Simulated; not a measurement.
The numbers below are computed, except where a source is named.
Ionisation of No3+, [Rn] 5f13, to No4+, [Rn] 5f12, under several functionals. Dirac Kohn-Sham, spin-unpolarised, spherical densities, point nucleus; open shells fill j = l - 1/2 first; a radial shooting solver on a logarithmic mesh with Libxc functionals. The NIST Atomic Spectra Database gives 41.5 eV (semi-empirical). Rank these functionals by the error of their Delta-SCF ionisation energy: revPBE; PW91; exchange-only LDA; HCTH/407.

Answer. From best to worst: exchange-only LDA 42.062 eV (+0.562); revPBE 43.527 eV (+2.027); PW91 43.670 eV (+2.170); HCTH/407 44.561 eV (+3.061). Spin polarisation and multiplet splitting are left out, so open shells lie too high by an amount that depends on their filling.

Beside tabulated values, note that spin-unpolarised runs miss the spin-polarisation part of the exchange energy of open shells.

Cost: 8 timed runs behind this took 0.11 to 0.12 s of wall time each (median 0.11 s), on one thread (processor not recorded).
